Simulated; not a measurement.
Cost and result for the atomization energy of `O/C=C(\O)[SiH2]Cl` (11 atoms, 10 bonds).

Z-matrix (Å, degrees):
```
Si
Cl 1 2.071
C 1 1.837 2 107.0
H 1 1.482 2 104.9 3 -121.2
H 1 1.480 2 109.9 3 119.0
C 3 1.339 1 122.4 2 132.6
O 3 1.386 1 121.3 2 -52.1
O 6 1.341 3 123.9 1 177.3
H 6 1.082 3 122.4 1 -2.0
H 7 0.962 3 109.2 1 38.6
H 8 0.968 6 107.2 3 1.3
```

Charge 0, multiplicity 1. The geometry is a stationary point of PBE0-D4/def2-TZVP. It is one conformer, not always the lowest. Program: an electronic-structure code. All runs use 4 threads of an Arm Neoverse V1 on a shared host. Times are those of one run each, without the atoms' runs, and a repeat can differ threefold. Electronic energies, without spin–orbit coupling; frozen cores. CCSD(T)/CBS adds CCSD(T) − MP2 in def2-TZVPP to the MP2 limit, and its time is that of the two runs behind it. T1 = 0.012. B3LYP takes the VWN-RPA correlation (the form of Gaussian; ORCA's B3LYP/G).

CCSD(T)/CBS is a level of theory with its own doubt, some kJ/mol a heavy atom from the limit and from the frozen cores, so smaller differences don't rank the functionals.

```json
{"level": "PBE-D4/def2-TZVPP (with forces)", "functions": "278", "wall time": "3.1 s"}
{"level": "PBE0-D4/def2-TZVPP", "functions": "278", "wall time": "4.2 s"}
{"level": "r2SCAN-D4/def2-TZVPP (with forces)", "functions": "278", "wall time": "6 s"}
{"level": "B3LYP-D4/def2-TZVPP (with forces)", "functions": "278", "wall time": "6.5 s"}
{"level": "B2PLYP/def2-TZVPP", "functions": "278", "wall time": "7.5 s"}
{"level": "ωB97X-V/def2-TZVPP", "functions": "278", "wall time": "10 s"}
{"level": "ωB97M-V/def2-TZVPP (with forces)", "functions": "278", "wall time": "15 s"}
{"level": "MP2/def2-QZVPP", "functions": "518", "wall time": "31 s"}
{"level": "CCSD(T)/def2-TZVPP", "functions": "278", "wall time": "5.2 min"}
{"level": "CCSD(T)/CBS(def2)", "functions": "–", "wall time": "5.7 min"}
```

(1) What atomization energy does each give, and how far from CCSD(T)/CBS? (Estimate.)

## Answers

(1) Computed: 
```
                             level  atomization (kJ/mol)  difference from CCSD(T)/CBS  per bond
   PBE-D4/def2-TZVPP (with forces)                4291.1                        112.9      11.3
                PBE0-D4/def2-TZVPP                4182.7                          4.5       0.5
r2SCAN-D4/def2-TZVPP (with forces)                4195.9                         17.7       1.8
 B3LYP-D4/def2-TZVPP (with forces)                4157.1                        -21.1      -2.1
                 B2PLYP/def2-TZVPP                4116.5                        -61.7      -6.2
                ωB97X-V/def2-TZVPP                4184.2                          6.0       0.6
  ωB97M-V/def2-TZVPP (with forces)                4190.4                         12.2       1.2
                    MP2/def2-QZVPP                4237.8                         59.6       6.0
                CCSD(T)/def2-TZVPP                4048.5                       -129.7     -13.0
                 CCSD(T)/CBS(def2)                4178.2                          0.0       0.0
```

In def2-TZVPP, CCSD(T) changes the Hartree–Fock value by +1131.3 kJ/mol (the triples alone add +80.1 kJ/mol) and MP2 changes it by +1243.6 kJ/mol; breaking electron pairs costs correlation energy, which Hartree–Fock lacks. The D4 term adds +42.2 kJ/mol with B3LYP and +22.3 kJ/mol with PBE0; it sums over pairs of atoms, weighted by their polarisabilities, and B3LYP, whose exchange is more repulsive, gets the larger term. From PBE to PBE0 (25 % exact exchange), in def2-TZVPP and without D4, the atomization energy moves by −104.4 kJ/mol: exact exchange takes away binding that semilocal exchange gives to molecules.
